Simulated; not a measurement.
Consider the cleavage of the Si–Si bond: `N[SiH]([AlH2])[SiH3]` + `CCN` → `CCN[SiH3]` + `N[SiH2][AlH2]`.

Program: an electronic-structure code. Geometries: PBE0-D4/def2-TZVP. ΔE: electronic, gas phase. CBS: MP2 limit from def2 TZ/QZ plus the TZ coupled-cluster correction, frozen cores. Each species was taken in one conformer, which may not be the lowest.

| species | MP2/def2-QZVPP energy (Eh) |
| --- | --- |
| `N[SiH]([AlH2])[SiH3]` | -879.55959 |
| `CCN` | -134.93065 |
| `CCN[SiH3]` | -425.19750 |
| `N[SiH2][AlH2]` | -589.31340 |

Task: Work out ΔE.

Result: ΔE = (-425.19750) + (-589.31340) − (-879.55959) − (-134.93065) = -0.02066 Eh = -13.0 kcal/mol. CCSD(T)/CBS gives -10.9 kcal/mol.

Largest T1 diagnostic among the species: 0.013.

From PBE to PBE0 (25 % exact exchange), in def2-TZVPP and without D4, ΔE moves by −1.8 kcal/mol. In def2-TZVPP, CCSD(T) changes the Hartree–Fock value by +4.8 kcal/mol (the triples alone add +0.8 kcal/mol) and MP2 changes it by +2.9 kcal/mol.

Wall-clock times of runs on species here: CCSD(T)/def2-TZVPP single point (4 runs), 19 s to 4.1 min each. They ran on 2 to 4 threads of various AMD EPYC and Arm Neoverse processors (where recorded). Some shared hosts; development build.
